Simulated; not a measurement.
The gradient vanishes at this geometry of [silanone]+.

```xyz
4

Si     0.0144    -0.0834     0.0001
O     -0.2567     1.4911    -0.0006
H     -1.1685    -0.9259    -0.0152
H      1.4109    -0.4818     0.0158
```
Charge +1, spin multiplicity 2.

### Question
Is this stationary point a minimum or a saddle point for Hartree-Fock/def2-TZVP, unrestricted? Give the evidence from the Hessian.

### Answer
Minimum. Harmonic wavenumbers (cm⁻¹): 625, 772, 937, 1080, 2429, 2489. Another start of this set ends 28.5 kcal/mol lower at this level (bonds 1 H–O, 1 H–Si, 1 O–Si; Cs). At this point <S²> = 0.76.
